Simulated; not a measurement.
## Molecular dynamics of Ta4PS8

Input file:

```yaml
crystal:
  lattice:
    - [6.68, 0.0, 0.0]
    - [-3.34, 5.78505, 0.0]
    - [0.0, 0.0, 16.15]
  atoms:
    - { symbol: Ta, position: [0.01659679, -0.00118205, 0.16011749] }
    - { symbol: S, position: [0.339863, 0.16034378, 0.25900187] }
    - { symbol: S, position: [0.3400892, 0.16014956, 0.06124705] }
    - { symbol: Ta, position: [0.00683287, 0.49344091, 0.16071005] }
    - { symbol: S, position: [0.3567482, 0.66930708, 0.2598439] }
    - { symbol: S, position: [0.33909243, 0.65982319, 0.06509533] }
    - { symbol: Ta, position: [0.50173806, -0.00147962, 0.16003701] }
    - { symbol: S, position: [0.83096723, 0.14357846, 0.25985304] }
    - { symbol: S, position: [0.84042274, 0.1611782, 0.0650933] }
    - { symbol: Ta, position: [0.50143802, 0.48363665, 0.16012307] }
    - { symbol: S, position: [0.83107033, 0.66918043, 0.2597406] }
    - { symbol: S, position: [0.84035752, 0.65987552, 0.065453] }
    - { symbol: P, position: [0.00604741, 0.49418658, 0.32064999] }
basis:
  ecutwfc: 420.0
kpoints:
  mp_grid: { grid: [2, 2, 1] }
hamiltonian:
  xc: pbe
scf:
  occupations: { method: fermi_dirac, width: 0.15 }
  lower_state_search: "off"
md:
  timestep: 2
  n_steps: 80
  ensemble: nvt_nose_hoover
  temperature: 300.0
  initial_velocities: maxwell_boltzmann
  seed: 410608
  nose_hoover: { tau: 100.0, chain_length: 3 }
```

Launched with:

```bash
$ dft run input.yaml --threads 1 --pin off --max-ram 3072MiB --backend cpu --events-out ev --progress --plain --runs-dir out
```

It starts from a partly relaxed structure (largest force component 0.06 eV/Å).

Output, in part (one step line in 3):

```
md step     0: t =     0.00 fs  T =   300.0 K  F+E_penalty+E_count = -47713.31134539 eV  E_kin = 0.465336 eV  conserved = -47712.84600939 eV  (10 SCF iters)
md step     3: t =     6.00 fs  T =   277.0 K  F+E_penalty+E_count = -47713.27564436 eV  E_kin = 0.429737 eV  conserved = -47712.84592896 eV  (7 SCF iters)
md step     6: t =    12.00 fs  T =   216.9 K  F+E_penalty+E_count = -47713.18179231 eV  E_kin = 0.336434 eV  conserved = -47712.84563309 eV  (3 SCF iters)
md step     9: t =    18.00 fs  T =   146.5 K  F+E_penalty+E_count = -47713.07152354 eV  E_kin = 0.227267 eV  conserved = -47712.84526547 eV  (2 SCF iters)
md step    12: t =    24.00 fs  T =    98.2 K  F+E_penalty+E_count = -47712.99522125 eV  E_kin = 0.152341 eV  conserved = -47712.84504709 eV  (3 SCF iters)
md step    15: t =    30.00 fs  T =    91.0 K  F+E_penalty+E_count = -47712.98256737 eV  E_kin = 0.141213 eV  conserved = -47712.84511611 eV  (3 SCF iters)
md step    18: t =    36.00 fs  T =   119.7 K  F+E_penalty+E_count = -47713.02459016 eV  E_kin = 0.185605 eV  conserved = -47712.84540505 eV  (2 SCF iters)
md step    21: t =    42.00 fs  T =   159.4 K  F+E_penalty+E_count = -47713.08199531 eV  E_kin = 0.247313 eV  conserved = -47712.84570066 eV  (3 SCF iters)
md step    24: t =    48.00 fs  T =   183.4 K  F+E_penalty+E_count = -47713.11256665 eV  E_kin = 0.284474 eV  conserved = -47712.84582423 eV  (3 SCF iters)
md step    27: t =    54.00 fs  T =   177.6 K  F+E_penalty+E_count = -47713.09555898 eV  E_kin = 0.275556 eV  conserved = -47712.84573782 eV  (3 SCF iters)
md step    30: t =    60.00 fs  T =   146.1 K  F+E_penalty+E_count = -47713.03843755 eV  E_kin = 0.226646 eV  conserved = -47712.84552139 eV  (6 SCF iters)
md step    33: t =    66.00 fs  T =   105.1 K  F+E_penalty+E_count = -47712.96765512 eV  E_kin = 0.163008 eV  conserved = -47712.84529133 eV  (3 SCF iters)
md step    36: t =    72.00 fs  T =    73.6 K  F+E_penalty+E_count = -47712.91314506 eV  E_kin = 0.114125 eV  conserved = -47712.84514476 eV  (2 SCF iters)
md step    39: t =    78.00 fs  T =    64.7 K  F+E_penalty+E_count = -47712.89467693 eV  E_kin = 0.100379 eV  conserved = -47712.84513202 eV  (2 SCF iters)
md step    42: t =    84.00 fs  T =    80.8 K  F+E_penalty+E_count = -47712.91427139 eV  E_kin = 0.125333 eV  conserved = -47712.84524444 eV  (3 SCF iters)
md step    45: t =    90.00 fs  T =   113.1 K  F+E_penalty+E_count = -47712.95668297 eV  E_kin = 0.175408 eV  conserved = -47712.84541187 eV  (2 SCF iters)
md step    48: t =    96.00 fs  T =   146.9 K  F+E_penalty+E_count = -47712.99856368 eV  E_kin = 0.227933 eV  conserved = -47712.84552348 eV  (2 SCF iters)
md step    51: t =   102.00 fs  T =   171.2 K  F+E_penalty+E_count = -47713.02333544 eV  E_kin = 0.265594 eV  conserved = -47712.84549425 eV  (3 SCF iters)
md step    54: t =   108.00 fs  T =   186.2 K  F+E_penalty+E_count = -47713.03285249 eV  E_kin = 0.288841 eV  conserved = -47712.84534770 eV  (3 SCF iters)
md step    57: t =   114.00 fs  T =   202.6 K  F+E_penalty+E_count = -47713.04459984 eV  E_kin = 0.314228 eV  conserved = -47712.84522809 eV  (3 SCF iters)
md step    60: t =   120.00 fs  T =   229.7 K  F+E_penalty+E_count = -47713.07313236 eV  E_kin = 0.356245 eV  conserved = -47712.84526673 eV  (7 SCF iters)
md step    63: t =   126.00 fs  T =   264.0 K  F+E_penalty+E_count = -47713.11282757 eV  E_kin = 0.409466 eV  conserved = -47712.84542789 eV  (3 SCF iters)
md step    66: t =   132.00 fs  T =   291.1 K  F+E_penalty+E_count = -47713.14155694 eV  E_kin = 0.451462 eV  conserved = -47712.84554892 eV  (3 SCF iters)
md step    69: t =   138.00 fs  T =   298.7 K  F+E_penalty+E_count = -47713.14118284 eV  E_kin = 0.463303 eV  conserved = -47712.84552506 eV  (3 SCF iters)
md step    72: t =   144.00 fs  T =   286.6 K  F+E_penalty+E_count = -47713.11199251 eV  E_kin = 0.444625 eV  conserved = -47712.84539711 eV  (3 SCF iters)
md step    75: t =   150.00 fs  T =   264.3 K  F+E_penalty+E_count = -47713.06862916 eV  E_kin = 0.409987 eV  conserved = -47712.84527632 eV  (2 SCF iters)
md step    78: t =   156.00 fs  T =   241.6 K  F+E_penalty+E_count = -47713.02613857 eV  E_kin = 0.374820 eV  conserved = -47712.84522329 eV  (3 SCF iters)
md step    80: t =   160.00 fs  T =   228.9 K  F+E_penalty+E_count = -47713.00206544 eV  E_kin = 0.355124 eV  conserved = -47712.84521385 eV  (7 SCF iters)
```

The run went to its last step. The conserved energy stayed within 0.075 meV per atom of its start (net change 0.061 meV per atom), so the integration is sound. The mean temperature of the second half is 30 % below the set value. A run of 0.16 ps of so small a system gives no equilibrium averages. Limits of this set-up: coarse k mesh, slab without dipole correction, odd electron count without spin.

Mean squared displacements from the first frame to the last, about the centre of mass: Ta 0.00 Å², S 0.01 Å², P 0.00 Å².

Last frame:

```xyz
13
Lattice="6.6800 0.0000 0.0000 -3.3400 5.7851 0.0000 0.0000 0.0000 16.1500" Properties=species:S:1:pos:R:3
Ta 0.106 -0.007 2.599
S 1.821 0.958 4.289
S 1.693 0.914 1.027
Ta -1.564 2.871 2.534
S 0.129 3.880 4.237
S -0.003 3.879 1.042
Ta 3.349 -0.025 2.620
S 5.097 0.798 4.107
S 5.082 0.876 1.076
Ta 1.719 2.819 2.575
S 3.357 3.828 4.235
S 3.339 3.785 1.041
P -1.611 2.813 5.176
```

The run took 6.7 min on 1 thread of Arm Neoverse V2, on a shared host, peak memory 0.84 GiB.
